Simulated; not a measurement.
Reactions of CH7GeNSi (`C=N[SiH2][GeH3]`).

Gas-phase electronic energies from the program, PBE0-D4/def2-TZVP geometries. CCSD(T)/CBS is the MP2 limit (def2-TZVPP, def2-QZVPP) plus CCSD(T) − MP2 in def2-TZVPP, frozen cores. This one scheme is used for every species. Double bonds are as drawn, so ΔE can hold a change between cis and trans. Elements past krypton have def2 core potentials. For Ge, Sb, Te outer-core shells are correlated without core-valence functions, which leaves a few kJ/mol of doubt a bond. Scalar relativity is left out up to krypton. One conformer a species, not always the lowest.

| reaction | CCSD/CBS(def2) (eV) |
| --- | --- |
| `C=N[SiH2][GeH3]` + `BSCN` → `BS[CH2][GeH3]` + `C=N[SiH2]N` | -1.12 |
| `C=N[SiH2][GeH3]` + `[SbH2][TeH]` → `C=N[SiH2][SbH2]` + `[GeH3][TeH]` | -0.06 |
| `C=N[SiH2][GeH3]` + `F[CH]([GeH3])CCl` → `ClC[SiH2][GeH3]` + `C=N[CH](F)[GeH3]` | 0.54 |
| `C=N[SiH2][GeH3]` + `CNBN` → `CN[BH][GeH3]` + `C=N[SiH2]N` | 0.45 |
| `C=N[SiH2][GeH3]` + `N[SiH]([SiH3])Cl` → `Cl[SiH2][GeH3]` + `C=N[SiH](N)[SiH3]` | 0.07 |
| `C=N[SiH2][GeH3]` + `CC(F)Cl` → `C[CH](Cl)[GeH3]` + `C=N[SiH2]F` | -1.92 |
| `C=N[SiH2][GeH3]` + `CO[SiH](O)Cl` → `O[SiH](Cl)[O][GeH3]` + `C=N[SiH2]C` | -1.33 |
| `C=N[SiH2][GeH3]` + CH₃SH → `CS[SiH2][GeH3]` + `C=N` | -0.26 |
| `C=N[SiH2][GeH3]` + `F[CH2][GeH3]` → `[GeH3][SiH2][GeH3]` + `C=NCF` | 0.00 |
| `C=N[SiH2][GeH3]` + `F/C=C/Cl` → `C=N[SiH2]Cl` + `F/C=[CH]/[GeH3]` | -1.72 |

(1) Give the CCSD(T)/CBS values in the same order. (Best estimate.)

Largest T1 diagnostic: 0.014, for `C=N[SiH2][SbH2]`.

Results:

(1) The calculation gave: -1.12, -0.07, 0.52, 0.43, 0.08, -1.90, -1.32, -0.28, -0.01, -1.70 eV.

Wall times of runs on species here (5 to 13 atoms): PBE0-D4/def2-TZVPP single point (30 runs), 0.35 to 6.5 s each; PBE0-D4/def2-TZVP vibrational analysis (18 runs), 7.5 s to 3.4 min each. They ran on 2 to 4 threads of various AMD EPYC, Arm Neoverse and Intel Xeon processors (where recorded). Some hosts were shared with other jobs. The program was a development build.
